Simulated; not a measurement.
`N#C[SiH2]Cl` + H–F → `F[SiH2]Cl` + `C#N` at 298.15 K and 1 bar (ligand exchange at the Si–C bond).

Isolated molecules relaxed with PBE0-D4/def2-TZVP; ΔE leaves out vibrations. CCSD(T)/CBS adds triple-zeta CCSD(T) − MP2 to the extrapolated MP2 energy (def2 sets, frozen cores). This one scheme is used for every species.

```
      species  CCSD(T)/CBS energy (Eh)  H − E (kJ/mol)  S (J/(mol·K))
`N#C[SiH2]Cl`               -842.84721            87.3          307.3
          H–F               -100.39570            33.5          173.6
  `F[SiH2]Cl`               -849.96195            69.7          280.5
        `C#N`                -93.32098            52.4          201.2
```

H − E and S are ideal-gas, rigid-rotor, harmonic terms from PBE0-D4/def2-TZVP. 1 Eh = 2625.50 kJ/mol, R = 8.31446 J/(mol·K).

**Question.** By hand: ΔE, ΔH, ΔS and ΔG.

**Answer.** ΔE = (-849.96195) + (-93.32098) − (-842.84721) − (-100.39570) = -0.04002 Eh = -105.1 kJ/mol. Δ(H − E) = 69.7 + 52.4 − 87.3 − 33.5 = 1.3, so ΔH = -103.8 kJ/mol. ΔS = 280.5 + 201.2 − 307.3 − 173.6 = 0.8 J/(mol·K). ΔG = -103.8 − 298.15 × (0.8)/1000 = -104.0 kJ/mol.

**Question.** By hand: the equilibrium constant, and the temperature at which ΔG would vanish if ΔH and ΔS stayed fixed.

**Answer.** log₁₀ K = −ΔG/(RT ln 10) = 18.2. ΔH and −TΔS have one sign here, so there is no such temperature.

The number of gas molecules stays the same, so ΔS is small and ΔH decides. A doubt of 5 kJ/mol in ΔE shifts log₁₀ K by 0.9 here. These are equilibria of isolated gas molecules and say nothing of rates. Largest T1 diagnostic: 0.014 (customary marks: 0.02 for closed shells, 0.045 for open ones).

ΔS is within the doubt of such terms, so its sign, and with it that verdict, could turn.

Wall times of runs on species here (2 to 6 atoms): PBE0-D4/def2-TZVP relaxation (4 runs), 0.76 to 15 s each; PBE0-D4/def2-TZVP vibrational analysis (4 runs), 1.2 to 52 s each. They ran on 2 threads of AMD EPYC 7R13 (where recorded). Some hosts were shared with other jobs. The program was a development build.
